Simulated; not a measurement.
Consider the substitution at a C–S bond: `CS[SiH](O)S` + `S[Si]Cl` → `CS[Si]Cl` + `O[SiH](S)S`.

Gas-phase electronic energies from the program, PBE0-D4/def2-TZVP geometries. CBS: MP2 limit from def2 TZ/QZ plus the TZ coupled-cluster correction, frozen cores. This one scheme is used for every species. DFT in def2-TZVPP. B3LYP here is the variant with VWN-RPA as its local correlation; programs differ in this. Each species was taken in one conformer, which may not be the lowest.

`CS[SiH](O)S`:

```xyz
11

C    -0.075    0.452    1.924
S    -0.568   -0.871    0.777
Si    0.267   -0.095   -1.009
O    -0.509    1.205   -1.639
S     0.186   -1.677   -2.438
H    -0.583    1.385    1.686
H    -0.371    0.129    2.921
H     1.005    0.600    1.906
H     1.629    0.414   -0.734
H    -1.435    1.087   -1.863
H     0.454   -2.630   -1.530
```

`S[Si]Cl`:

Cartesian coordinates in Å:
```
S -0.614 -0.337 -0.888
Si 0.269 0.217 0.975
Cl 2.116 0.825 0.219
H -1.771 -0.705 -0.306
```

`CS[Si]Cl`:

Z-matrix (Å, degrees):
```
C
S 1 1.809
H 1 1.089 2 108.2
H 1 1.089 2 108.3 3 118.6
H 1 1.088 2 110.7 3 -120.7
Si 2 2.122 1 113.1 3 121.2
Cl 6 2.097 2 103.6 1 -0.0
```

`O[SiH](S)S`:

Cartesian coordinates in Å:
```
O 0.567 -1.251 1.218
Si -0.395 -0.221 0.388
S -0.311 -0.830 -1.658
S 0.096 1.849 0.544
H 1.492 -1.305 0.973
H -1.726 -0.349 1.010
H -0.818 0.323 -2.124
H 1.095 1.783 -0.352
```

```json
{"level": "PBE-D4", "ΔE (kcal/mol)": "0.2", "difference from CCSD(T)/CBS": "-0.8"}
{"level": "r2SCAN-D4", "ΔE (kcal/mol)": "0.6", "difference from CCSD(T)/CBS": "-0.4"}
{"level": "PBE0-D4", "ΔE (kcal/mol)": "0.7", "difference from CCSD(T)/CBS": "-0.3"}
{"level": "ωB97X-V", "ΔE (kcal/mol)": "1.3", "difference from CCSD(T)/CBS": "0.3"}
{"level": "ωB97M-V", "ΔE (kcal/mol)": "1.2", "difference from CCSD(T)/CBS": "0.2"}
{"level": "PBE", "ΔE (kcal/mol)": "0.3", "difference from CCSD(T)/CBS": "-0.7"}
{"level": "B3LYP", "ΔE (kcal/mol)": "0.7", "difference from CCSD(T)/CBS": "-0.3"}
{"level": "HF/def2-TZVPP", "ΔE (kcal/mol)": "2.1", "difference from CCSD(T)/CBS": "1.1"}
{"level": "MP2/def2-TZVPP", "ΔE (kcal/mol)": "0.9", "difference from CCSD(T)/CBS": "-0.1"}
{"level": "SCS-MP2/def2-TZVPP", "ΔE (kcal/mol)": "1.2", "difference from CCSD(T)/CBS": "0.2"}
{"level": "CCSD/def2-TZVPP", "ΔE (kcal/mol)": "1.3", "difference from CCSD(T)/CBS": "0.3"}
{"level": "CCSD(T)/def2-TZVPP", "ΔE (kcal/mol)": "1.0", "difference from CCSD(T)/CBS": "0.0"}
{"level": "MP2/def2-QZVPP", "ΔE (kcal/mol)": "1.0", "difference from CCSD(T)/CBS": "0.0"}
{"level": "HF/CBS(def2)", "ΔE (kcal/mol)": "2.2", "difference from CCSD(T)/CBS": "1.2"}
{"level": "MP2/CBS(def2)", "ΔE (kcal/mol)": "1.0", "difference from CCSD(T)/CBS": "0.0"}
{"level": "CCSD/CBS(def2)", "ΔE (kcal/mol)": "1.4", "difference from CCSD(T)/CBS": "0.4"}
{"level": "CCSD(T)/CBS", "ΔE (kcal/mol)": "1.0", "difference from CCSD(T)/CBS": "0"}
```

Largest T1 diagnostic among the species: 0.014.

In def2-TZVPP, CCSD(T) changes the Hartree–Fock value by −1.1 kcal/mol (the triples alone add −0.4 kcal/mol) and MP2 changes it by −1.1 kcal/mol.

CCSD(T)/CBS has its own doubt, a few kJ/mol and more with outer-core shells, so smaller differences from it don't rank the levels.

Wall times of runs on species here (4 to 11 atoms): PBE-D4/def2-TZVPP single point (4 runs), 0.35 to 3.1 s each; r2SCAN-D4/def2-TZVPP single point (4 runs), 0.65 to 6.5 s each; wB97X-V/def2-TZVPP single point (4 runs), 0.9 to 9.5 s each; wB97M-V/def2-TZVPP single point (4 runs), 1.2 to 14 s each; PBE0-D4/def2-TZVP relaxation (4 runs), 2.1 to 51 s each; PBE0-D4/def2-TZVP vibrational analysis (3 runs), 4.3 s to 1.8 min each. They ran on 2 to 4 threads of various AMD EPYC and Arm Neoverse processors. The hosts were shared, so the times are rough. The program was a development build.
